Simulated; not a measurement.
The numbers below are computed, except where a source is named.
Species: Th. Configuration: [Hg] 6p5.75 6d2 7s2 7p0.25 (fractional occupations, a model configuration).

Level of theory: scalar-relativistic Kohn-Sham, PBE, spin-polarised, spherical densities, finite nucleus; open shells are filled with parallel spins first (spin-orbit coupling, left out, can overturn this in heavy ions); Fermi nuclear charge, rms radius 5.7848 fm (a radial shooting solver on a logarithmic mesh with Libxc functionals).

Energy parts (eV):
| part | energy |
|---|---|
| total | -719286.22 |
| kinetic | 837478.46 |
| electron-nucleus | -1812993.64 |
| Hartree | 268561.73 |
| exchange-correlation | -12332.77 |

Orbitals (lengths in bohr, moments of r in powers of bohr; r(max) is where P^2 peaks):
orbital  occ.  eigenvalue (eV)    r(max)
1s up       1        -109911.3  0.008453
1s down     1        -109911.3  0.008453
2s up       1        -20385.03   0.04996
2s down     1        -20385.00   0.04996
2p up       3        -17072.11   0.04243
2p down     3        -17072.08   0.04243
3s up       1        -5110.469    0.1412
3s down     1        -5110.451    0.1412
3p up       3        -4184.862    0.1434
3p down     3        -4184.842    0.1434
3d up       5        -3351.527    0.1171
3d down     5        -3351.498    0.1171
4s up       1        -1285.787    0.3150
4s down     1        -1285.752    0.3150
4p up       3        -982.9553    0.3355
4p down     3        -982.9214    0.3356
4d up       5        -667.9412    0.3390
4d down     5        -667.9014    0.3390
4f up       7        -330.6864    0.2963
4f down     7        -330.6433    0.2963
5s up       1        -284.1258    0.6600
5s down     1        -284.0086    0.6600
5p up       3        -191.8283    0.7326
5p down     3        -191.7206    0.7327
5d up       5         -92.1351    0.8339
5d down     5         -92.0210    0.8340
6s up       1         -47.0762     1.413
6s down     1         -46.5197     1.409
6p up       3         -24.6298     1.679
6p down  2.75         -23.7388     1.668
7s up       1          -5.1308     3.449
7s down     1          -4.2812     3.508
6d up       2          -4.1193     2.392
6d down     0          -3.0392     2.392
7p up    0.25          -1.6578     4.703
7p down     0          -1.1558     4.918

The highest occupied level is 7p up at -1.658 eV. The configuration is held as typed, so some empty levels lie below it. The electron density at the nucleus is 5.728e+06 e/bohr^3 (large components only). Summed over all electrons, <r^2> = 114.8 bohr^2, which gives a Langevin (diamagnetic) susceptibility term of -90.9 x 10^-6 cm^3/mol. The density falls to 0.001 e/bohr^3 at r = 5.50 bohr. Spin moment in Bohr magnetons: 2.5. The spin density at the nucleus is -4.37 e/bohr^3 (1s -0.32, 2s -0.47, 3s 0.11, 4s 0.56, 5s 0.17, 6s -18.66, 7s 14.23).

Cost: the calculation behind this needed 0.26 s of wall time on one thread (processor not recorded).
